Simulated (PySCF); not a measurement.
One molecule, a ladder of functionals, a line

Molecule: SMILES C[O][Ge@H]([CH3])[NH2], C2H9GeNO.

Atoms are numbered as in `[CH3:1][O:2][Ge@H:3]([CH3:4])[NH2:5]` (H(Xn): hydrogen on atom n).

GIAO shieldings (ppm, equivalent atoms averaged) in PySCF 2.14 on the PBE0-D3(BJ)/def2-SVP geometry, basis pcSseg-1, gas phase, non-relativistic:

```tsv
functional	exact exchange (%)	σ(C1)	σ(O2)	σ(Ge3)	σ(N5)
BLYP	0	119.5	279.1	1185.6	230.6
BP86	0	124.3	285.8	1193.0	232.9
PBE	0	125.0	286.0	1200.8	234.4
PBE0	25	131.3	307.1	1270.4	242.2
mPW1PW91	25	130.3	306.2	1265.6	241.1
BHandHLYP	50	132.3	319.5	1326.2	246.0
HF	100	143.0	347.7	1463.2	257.6
```

Task: Fit each shielding as a line in the percentage of exact exchange.

Result: σ(C1) = 123.8 + 0.20 x (rms 2.1 ppm); σ(O2) = 286.1 + 0.64 x (rms 3.7 ppm); σ(Ge3) = 1195.3 + 2.69 x (rms 5.5 ppm); σ(N5) = 233.6 + 0.25 x (rms 1.6 ppm). The functionals also differ in their semilocal parts, which the line can't hold; Hartree–Fock has no correlation at all.

Task: What does the line predict for B3LYP (20 %), and what does the run give?

Result: σ(C1): 127.8 predicted, 125.1 computed; σ(O2): 298.9 predicted, 297.5 computed; σ(Ge3): 1249.1 predicted, 1241.2 computed; σ(N5): 238.6 predicted, 237.3 computed ppm.

Time and hardware: 8 timed runs behind this (inputs of 14 atoms) took 6.6 to 19 s of wall time each (median 14 s), on one thread of Arm Neoverse V2. For example: HF/pcSseg-1 NMR shielding, 6.6 s; BHandHLYP/pcSseg-1 NMR shielding, 14 s; PBE/pcSseg-1 NMR shielding, 19 s; BLYP/pcSseg-1 NMR shielding, 19 s. This isn't a like-for-like benchmark. The hosts were shared with other jobs.
